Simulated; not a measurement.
## Nudged elastic band run: H6O5W

The input (input.yaml):

```yaml
crystal:
  periodic: [false, false, false]
  atoms:
    - { symbol: W, position_ang: [-0.176055, -0.143488, 0.019707] }
    - { symbol: O, position_ang: [0.511551, -0.424157, 1.810571] }
    - { symbol: H, position_ang: [0.354186, 0.311024, 2.420468] }
    - { symbol: H, position_ang: [1.239398, 0.77927, -0.300494] }
    - { symbol: O, position_ang: [-0.591035, 1.694709, 0.604119] }
    - { symbol: H, position_ang: [0.142668, 2.321025, 0.601331] }
    - { symbol: O, position_ang: [-2.063915, -0.206709, 0.213099] }
    - { symbol: H, position_ang: [-2.590633, 0.602497, 0.309763] }
    - { symbol: O, position_ang: [0.660596, -1.858246, -0.12224] }
    - { symbol: H, position_ang: [1.105387, -2.191022, 0.672425] }
    - { symbol: O, position_ang: [-0.243798, -0.169035, -1.869748] }
    - { symbol: H, position_ang: [0.458452, -0.331166, -2.512901] }
basis:
  gaussian: { orbitals: def2-SVP }
hamiltonian:
  xc: b3lyp
  dispersion: d4
neb:
  order_check: false
  images: 5
  f_tol: 0.05
  max_iterations: 60
  final_atoms:
    - { symbol: W, position_ang: [-0.80066978, 0.11417093, -0.58618048] }
    - { symbol: O, position_ang: [1.57528922, -0.94534956, 2.22165101] }
    - { symbol: H, position_ang: [2.49472659, -0.93763191, 1.91835502] }
    - { symbol: H, position_ang: [1.32394495, -0.0084774, 2.25273236] }
    - { symbol: O, position_ang: [-0.65197933, 2.01233578, -0.42026688] }
    - { symbol: H, position_ang: [-1.19661379, 2.46580139, -1.10019446] }
    - { symbol: O, position_ang: [-2.62690965, 0.02597078, -0.08482782] }
    - { symbol: H, position_ang: [-2.75010682, 0.26230175, 0.86047473] }
    - { symbol: O, position_ang: [-0.1516383, -1.42680499, 0.2334838] }
    - { symbol: H, position_ang: [0.4783521, -1.47304637, 0.99251869] }
    - { symbol: O, position_ang: [0.08518934, 0.01475057, -2.26114283] }
    - { symbol: H, position_ang: [1.02721746, 0.28068103, -2.18050314] }
  initial_path:
    images:
      - { positions_ang: [[-0.176055, -0.143488, 0.019707], [0.511551, -0.424157, 1.810571], [0.354186, 0.311024, 2.420468], [1.239398, 0.77927, -0.300494], [-0.591035, 1.694709, 0.604119], [0.142668, 2.321025, 0.601331], [-2.063915, -0.206709, 0.213099], [-2.590633, 0.602497, 0.309763], [0.660596, -1.858246, -0.12224], [1.105387, -2.191022, 0.672425], [-0.243798, -0.169035, -1.869748], [0.458452, -0.331166, -2.512901]] }
      - { positions_ang: [[-0.11989978, -0.09446975, 0.01136207], [0.69241633, -0.26055632, 1.82424777], [0.29631999, 0.12205046, 2.36120491], [1.42073264, 0.55145128, 0.02648864], [-0.42838849, 1.77686667, 0.39723288], [-0.16927142, 2.29427812, 0.17074224], [-2.02327591, -0.16818244, 0.1778501], [-2.46623183, 0.32646726, 0.56309296], [0.46970294, -1.8835135, -0.07953206], [0.91538113, -2.20887681, 0.73377682], [-0.20239321, -0.11707659, -1.89383873], [0.42170961, 0.04626364, -2.44652761]] }
      - { positions_ang: [[-0.06374455, -0.0454515, 0.00301715], [0.87328167, -0.09695564, 1.83792455], [0.23845398, -0.06692308, 2.30194182], [1.60206728, 0.32363255, 0.35347128], [-0.26574197, 1.85902433, 0.19034675], [-0.48121084, 2.26753123, -0.25984652], [-1.98263682, -0.12965588, 0.14260121], [-2.34183066, 0.05043751, 0.81642292], [0.27880987, -1.90878101, -0.03682412], [0.72537526, -2.22673161, 0.79512864], [-0.16098842, -0.06511818, -1.91792946], [0.38496721, 0.42369327, -2.38015421]] }
      - { positions_ang: [[-0.00758933, 0.00356674, -0.00532778], [1.054147, 0.06664504, 1.85160132], [0.18058796, -0.25589662, 2.24267872], [1.78340192, 0.09581383, 0.68045391], [-0.10309546, 1.941182, -0.01653937], [-0.79315027, 2.24078435, -0.69043528], [-1.94199772, -0.09112932, 0.10735231], [-2.21742948, -0.22559223, 1.06975288], [0.08791681, -1.93404851, 0.00588382], [0.53536939, -2.24458642, 0.85648047], [-0.11958364, -0.01315977, -1.94202019], [0.34822482, 0.80112291, -2.31378082]] }
      - { positions_ang: [[-0.27194948, 0.04043481, -0.19894535], [1.22786108, -0.27068649, 1.97495122], [0.95196751, -0.48314172, 2.13457082], [1.63024959, 0.06105008, 1.20454673], [-0.28605675, 1.96489993, -0.15111521], [-0.92763811, 2.31579003, -0.82702167], [-2.1703017, -0.05209595, 0.04329227], [-2.3949886, -0.0629609, 0.9999935], [0.0080651, -1.76496734, 0.08175048], [0.51636362, -1.9874064, 0.90182654], [-0.05132598, -0.00385632, -2.0483944], [0.5745557, 0.62764228, -2.26935493]] }
      - { positions_ang: [[-0.53630963, 0.07730287, -0.39256292], [1.40157515, -0.60801803, 2.09830111], [1.72334705, -0.71038681, 2.02646292], [1.47709727, 0.02628634, 1.72863955], [-0.46901804, 1.98861785, -0.28569104], [-1.06212595, 2.39079571, -0.96360807], [-2.39860567, -0.01306259, -0.02076777], [-2.57254771, 0.09967043, 0.93023412], [-0.0717866, -1.59588616, 0.15761714], [0.49735786, -1.73022638, 0.94717261], [0.01693168, 0.00544712, -2.15476862], [0.80088658, 0.45416166, -2.22492903]] }
      - { positions_ang: [[-0.80066978, 0.11417093, -0.58618048], [1.57528922, -0.94534956, 2.22165101], [2.49472659, -0.93763191, 1.91835502], [1.32394495, -0.0084774, 2.25273236], [-0.65197933, 2.01233578, -0.42026688], [-1.19661379, 2.46580139, -1.10019446], [-2.62690965, 0.02597078, -0.08482782], [-2.75010682, 0.26230175, 0.86047473], [-0.1516383, -1.42680499, 0.2334838], [0.4783521, -1.47304637, 0.99251869], [0.08518934, 0.01475057, -2.26114283], [1.02721746, 0.28068103, -2.18050314]] }
```

Launched with:

```bash
$ dft run input.yaml --threads 4 --pin off --max-ram 5120MiB --backend cpu --events-out ev --progress --plain --runs-dir out
```

Output, in part (warnings, iteration lines):

```
NEB end point (image 0): max|allowed force component| = 2.138e-2 eV/Å (the criterion of neb.relax_end_points is 1.000e-2)
NEB end point (image 6): max|allowed force component| = 8.198e-3 eV/Å (the criterion of neb.relax_end_points is 1.000e-2)
NEB iter   1: max|band force component| = 5.512e2 eV/Å  barrier→ = 76.5630 eV  barrier← = 75.4967 eV  Δτ_max = 0.2000 Å  (349 SCF iters)
NEB iter   2: max|band force component| = 1.249e2 eV/Å  barrier→ = 20.9401 eV  barrier← = 19.8738 eV  Δτ_max = 0.2000 Å  (215 SCF iters)
NEB iter   3: max|band force component| = 8.604e1 eV/Å  barrier→ = 12.4692 eV  barrier← = 11.4029 eV  Δτ_max = 0.2000 Å  (207 SCF iters)
NEB iter   4: max|band force component| = 3.416e1 eV/Å  barrier→ = 5.3717 eV  barrier← = 4.3054 eV  Δτ_max = 0.2000 Å  (205 SCF iters)
NEB iter   5: max|band force component| = 1.561e1 eV/Å  barrier→ = 3.3770 eV  barrier← = 2.3107 eV  Δτ_max = 0.1965 Å  (198 SCF iters)
NEB iter   6: max|band force component| = 1.423e1 eV/Å  barrier→ = 3.5962 eV  barrier← = 2.5299 eV  Δτ_max = 0.1014 Å  (194 SCF iters)
NEB iter   7: max|band force component| = 1.401e1 eV/Å  barrier→ = 3.0280 eV  barrier← = 1.9617 eV  Δτ_max = 0.1000 Å  (198 SCF iters)
NEB iter   8: max|band force component| = 7.371e0 eV/Å  barrier→ = 2.9261 eV  barrier← = 1.8598 eV  Δτ_max = 0.2000 Å  (184 SCF iters)
NEB iter   9: max|band force component| = 5.130e0 eV/Å  barrier→ = 2.9861 eV  barrier← = 1.9198 eV  Δτ_max = 0.2000 Å  (192 SCF iters)
NEB iter  10: max|band force component| = 2.302e0 eV/Å  barrier→ = 2.6213 eV  barrier← = 1.5550 eV  Δτ_max = 0.2000 Å  (196 SCF iters)
NEB iter  11: max|band force component| = 2.110e0 eV/Å  barrier→ = 2.1643 eV  barrier← = 1.0980 eV  Δτ_max = 0.2000 Å  (192 SCF iters)
NEB iter  12: max|band force component| = 3.116e0 eV/Å  barrier→ = 1.8071 eV  barrier← = 0.7409 eV  Δτ_max = 0.1002 Å  (193 SCF iters)
NEB iter  13: max|band force component| = 1.578e0 eV/Å  barrier→ = 1.6468 eV  barrier← = 0.5806 eV  Δτ_max = 0.1004 Å  (179 SCF iters)
NEB iter  14: max|band force component| = 5.610e-1 eV/Å  barrier→ = 1.5256 eV  barrier← = 0.4593 eV  Δτ_max = 0.1997 Å  (179 SCF iters)
NEB iter  15: max|band force component| = 1.059e0 eV/Å  barrier→ = 1.5736 eV  barrier← = 0.5073 eV  Δτ_max = 0.1020 Å  (182 SCF iters)
NEB iter  16: max|band force component| = 6.966e-1 eV/Å  barrier→ = 1.5104 eV  barrier← = 0.4441 eV  Δτ_max = 0.0953 Å  (181 SCF iters)
NEB iter  17: max|band force component| = 4.115e-1 eV/Å  barrier→ = 1.4098 eV  barrier← = 0.3435 eV  CI = image 3  Δτ_max = 0.2000 Å  (180 SCF iters)
NEB iter  18: max|band force component| = 6.726e-1 eV/Å  barrier→ = 1.4895 eV  barrier← = 0.4232 eV  CI = image 3  Δτ_max = 0.1006 Å  (188 SCF iters)
NEB iter  19: max|band force component| = 8.514e-1 eV/Å  barrier→ = 1.4702 eV  barrier← = 0.4039 eV  CI = image 3  Δτ_max = 0.2000 Å  (182 SCF iters)
NEB iter  20: max|band force component| = 1.020e0 eV/Å  barrier→ = 1.4320 eV  barrier← = 0.3657 eV  CI = image 3  Δτ_max = 0.2000 Å  (182 SCF iters)
NEB iter  21: max|band force component| = 9.825e-1 eV/Å  barrier→ = 1.4765 eV  barrier← = 0.4102 eV  CI = image 3  Δτ_max = 0.1998 Å  (179 SCF iters)
NEB iter  22: max|band force component| = 1.455e0 eV/Å  barrier→ = 1.7947 eV  barrier← = 0.7284 eV  CI = image 3  Δτ_max = 0.1015 Å  (187 SCF iters)
NEB iter  23: max|band force component| = 1.274e0 eV/Å  barrier→ = 1.9232 eV  barrier← = 0.8569 eV  CI = image 3  Δτ_max = 0.2000 Å  (183 SCF iters)
NEB iter  24: max|band force component| = 9.884e-1 eV/Å  barrier→ = 1.8972 eV  barrier← = 0.8310 eV  CI = image 3  Δτ_max = 0.2000 Å  (178 SCF iters)
NEB iter  25: max|band force component| = 8.137e-1 eV/Å  barrier→ = 1.9040 eV  barrier← = 0.8378 eV  CI = image 3  Δτ_max = 0.2000 Å  (181 SCF iters)
NEB iter  26: max|band force component| = 8.847e-1 eV/Å  barrier→ = 1.9027 eV  barrier← = 0.8364 eV  CI = image 3  Δτ_max = 0.1003 Å  (184 SCF iters)
NEB iter  27: max|band force component| = 1.195e0 eV/Å  barrier→ = 1.8601 eV  barrier← = 0.7938 eV  CI = image 3  Δτ_max = 0.1000 Å  (187 SCF iters)
NEB iter  28: max|band force component| = 8.704e-1 eV/Å  barrier→ = 1.8697 eV  barrier← = 0.8035 eV  CI = image 3  Δτ_max = 0.1979 Å  (181 SCF iters)
NEB iter  29: max|band force component| = 7.520e-1 eV/Å  barrier→ = 1.7820 eV  barrier← = 0.7157 eV  CI = image 3  Δτ_max = 0.1836 Å  (181 SCF iters)
NEB iter  30: max|band force component| = 8.921e-1 eV/Å  barrier→ = 1.7136 eV  barrier← = 0.6474 eV  CI = image 3  Δτ_max = 0.2000 Å  (192 SCF iters)
NEB iter  31: max|band force component| = 8.885e-1 eV/Å  barrier→ = 1.5223 eV  barrier← = 0.4560 eV  CI = image 3  Δτ_max = 0.1995 Å  (191 SCF iters)
NEB iter  32: max|band force component| = 9.064e-1 eV/Å  barrier→ = 1.3859 eV  barrier← = 0.3196 eV  CI = image 3  Δτ_max = 0.2000 Å  (176 SCF iters)
NEB iter  33: max|band force component| = 2.349e0 eV/Å  barrier→ = 1.1661 eV  barrier← = 0.0998 eV  CI = image 5  Δτ_max = 0.2000 Å  (186 SCF iters)
NEB iter  34: max|band force component| = 1.552e0 eV/Å  barrier→ = 1.3598 eV  barrier← = 0.2935 eV  CI = image 3  Δτ_max = 0.2000 Å  (180 SCF iters)
NEB iter  35: max|band force component| = 1.355e0 eV/Å  barrier→ = 1.3786 eV  barrier← = 0.3123 eV  CI = image 3  Δτ_max = 0.2000 Å  (173 SCF iters)
NEB iter  36: max|band force component| = 6.406e-1 eV/Å  barrier→ = 1.5704 eV  barrier← = 0.5041 eV  CI = image 3  Δτ_max = 0.2000 Å  (181 SCF iters)
NEB iter  37: max|band force component| = 4.290e-1 eV/Å  barrier→ = 1.5525 eV  barrier← = 0.4862 eV  CI = image 3  Δτ_max = 0.2000 Å  (183 SCF iters)
NEB iter  38: max|band force component| = 1.701e0 eV/Å  barrier→ = 1.6607 eV  barrier← = 0.5944 eV  CI = image 3  Δτ_max = 0.0999 Å  (187 SCF iters)
NEB iter  39: max|band force component| = 8.581e-1 eV/Å  barrier→ = 1.5266 eV  barrier← = 0.4603 eV  CI = image 3  Δτ_max = 0.1004 Å  (188 SCF iters)
NEB iter  40: max|band force component| = 7.772e-1 eV/Å  barrier→ = 1.4756 eV  barrier← = 0.4094 eV  CI = image 3  Δτ_max = 0.1993 Å  (182 SCF iters)
NEB iter  41: max|band force component| = 7.162e-1 eV/Å  barrier→ = 1.3890 eV  barrier← = 0.3227 eV  CI = image 3  Δτ_max = 0.1972 Å  (190 SCF iters)
NEB iter  42: max|band force component| = 5.254e-1 eV/Å  barrier→ = 1.2666 eV  barrier← = 0.2003 eV  CI = image 3  Δτ_max = 0.2000 Å  (182 SCF iters)
NEB iter  43: max|band force component| = 1.691e0 eV/Å  barrier→ = 1.2452 eV  barrier← = 0.1790 eV  CI = image 3  Δτ_max = 0.1003 Å  (190 SCF iters)
NEB iter  44: max|band force component| = 1.690e0 eV/Å  barrier→ = 1.2447 eV  barrier← = 0.1784 eV  CI = image 3  Δτ_max = 0.2000 Å  (181 SCF iters)
NEB iter  45: max|band force component| = 3.256e0 eV/Å  barrier→ = 1.2146 eV  barrier← = 0.1483 eV  CI = image 4  Δτ_max = 0.1986 Å  (184 SCF iters)
NEB iter  46: max|band force component| = 2.976e0 eV/Å  barrier→ = 1.2323 eV  barrier← = 0.1660 eV  CI = image 2  Δτ_max = 0.2000 Å  (190 SCF iters)
NEB iter  47: max|band force component| = 2.806e0 eV/Å  barrier→ = 1.5203 eV  barrier← = 0.4540 eV  CI = image 2  Δτ_max = 0.2000 Å  (197 SCF iters)
NEB iter  48: max|band force component| = 1.994e0 eV/Å  barrier→ = 1.5948 eV  barrier← = 0.5286 eV  CI = image 2  Δτ_max = 0.1986 Å  (185 SCF iters)
NEB iter  49: max|band force component| = 1.345e0 eV/Å  barrier→ = 1.5772 eV  barrier← = 0.5109 eV  CI = image 2  Δτ_max = 0.2000 Å  (185 SCF iters)
NEB iter  50: max|band force component| = 9.985e-1 eV/Å  barrier→ = 1.7047 eV  barrier← = 0.6385 eV  CI = image 2  Δτ_max = 0.2000 Å  (181 SCF iters)
NEB iter  51: max|band force component| = 1.529e0 eV/Å  barrier→ = 1.8402 eV  barrier← = 0.7739 eV  CI = image 2  Δτ_max = 0.2000 Å  (183 SCF iters)
NEB iter  52: max|band force component| = 1.312e0 eV/Å  barrier→ = 1.9352 eV  barrier← = 0.8689 eV  CI = image 2  Δτ_max = 0.2000 Å  (189 SCF iters)
NEB iter  53: max|band force component| = 1.331e0 eV/Å  barrier→ = 2.0583 eV  barrier← = 0.9920 eV  CI = image 2  Δτ_max = 0.2000 Å  (182 SCF iters)
NEB iter  54: max|band force component| = 1.496e0 eV/Å  barrier→ = 2.2289 eV  barrier← = 1.1626 eV  CI = image 2  Δτ_max = 0.1989 Å  (177 SCF iters)
NEB iter  55: max|band force component| = 1.935e0 eV/Å  barrier→ = 2.3675 eV  barrier← = 1.3012 eV  CI = image 2  Δτ_max = 0.1999 Å  (177 SCF iters)
NEB iter  56: max|band force component| = 2.276e0 eV/Å  barrier→ = 2.4446 eV  barrier← = 1.3783 eV  CI = image 2  Δτ_max = 0.1961 Å  (178 SCF iters)
NEB iter  57: max|band force component| = 2.432e0 eV/Å  barrier→ = 2.4185 eV  barrier← = 1.3522 eV  CI = image 2  Δτ_max = 0.1995 Å  (183 SCF iters)
NEB iter  58: max|band force component| = 2.461e0 eV/Å  barrier→ = 2.3356 eV  barrier← = 1.2693 eV  CI = image 2  Δτ_max = 0.1985 Å  (186 SCF iters)
NEB iter  59: max|band force component| = 2.539e0 eV/Å  barrier→ = 2.2032 eV  barrier← = 1.1370 eV  CI = image 2  Δτ_max = 0.1957 Å  (189 SCF iters)
NEB iter  60: max|band force component| = 3.581e0 eV/Å  barrier→ = 2.5743 eV  barrier← = 1.5080 eV  CI = image 2  Δτ_max = 0.2000 Å  (190 SCF iters)
Error: NEB band did not converge after 60 iterations: max|band force component| = 3.58e0 eV/Å (threshold 5.0e-2); raise `neb.max_iterations` in a new run, which can start from the last band evaluated (`neb.initial_path`, with `crystal.atoms` and `neb.final_atoms` set to its first and last images), …
```

It did not converge within its limit. The band didn't meet its force threshold, so its energies are provisional: the largest band force was still 3.58 eV/Å, and over the last iterations the top moved between 2.20 and 2.57 eV. Neighbouring images lie up to 2.1 Å apart, so the band is torn or far too coarse. The orbitals stay closed-shell, which can raise the energy where a bond breaks towards radicals; this wasn't checked here.

Final band (atoms are numbered from 1 in the order of the input):

```tsv
image	path coordinate (Å)	energy (eV)	W1–O2 (Å)	W1–H4 (Å)	O2–H4 (Å)
0	0.00	0.00	1.94	1.72	2.54
1	2.05	0.52	2.00	1.72	2.29
2	4.14	2.57	2.29	1.72	1.52
3	6.15	1.12	3.05	2.66	0.98
4	8.16	1.14	3.05	3.06	0.97
5	10.17	1.13	3.44	3.17	0.97
6	12.18	1.07	3.83	3.55	0.97
```

The run took 13 min on 4 threads of Arm Neoverse V2, on a shared host, peak memory 0.39 GiB.
